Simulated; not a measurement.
Values are calculated unless marked as measured or tabulated.
Exchange energies: the exact (Fock) value of the Kohn-Sham orbitals and density-functional approximations, as 100 (|E| - |E exact|)/|E exact|, negative where the magnitude is too small. Species: Rf2+ [Rn] 5f14 7s2; F6+ [He] 2s1; Ra+ [Rn] 7s1; Ne [Ne]; Mg+ [Ne] 3s1. Code: a radial shooting solver on a logarithmic mesh with Libxc functionals. Model: non-relativistic Kohn-Sham, exchange-only PBE, spin-polarised, spherical densities, point nucleus. Every spin shell is full or empty, so the densities are truly spherical. Functionals are evaluated on that one density, not self-consistently.

functional           Rf2+       F6+       Ra+        Ne       Mg+
exact (hartree)  -527.392  -6.10849  -401.166  -12.0195  -15.8041
LDA                 -3.35    -13.25     -3.69     -8.68     -8.56
B88                 +0.08     -0.34     +0.02     +0.49     +0.15
PBE                 -0.30     -1.32     -0.38     -0.09     -0.42
PBEsol              -1.59     -5.60     -1.77     -3.44     -3.62
revPBE              -0.23     -0.02     -0.30     +0.48     +0.09
PW91                +0.06     -1.01     0.00     +0.31     -0.01
PW86                -0.44     +0.39     -0.46     +1.20     +0.77
WC                  -0.53     -3.33     -0.64     -1.40     -1.63
AM05                -3.19    -10.36     -3.51     -7.33     -7.34
APBE                +0.22     +0.23     +0.19     +1.18     +0.80
TPSS                -0.47     +0.36     -0.49     +0.82     +0.44
revTPSS             -0.86     +0.22     -0.94     +0.25     -0.17
r2SCAN              -0.22     -0.22     -0.24     +0.45     +0.18
MS2                 -0.66     +0.39     -0.71     +0.68     +0.34

Run times: 5 timed runs behind this took 0.12 to 0.48 s of wall time each (median 0.17 s), on one thread (processor not recorded).
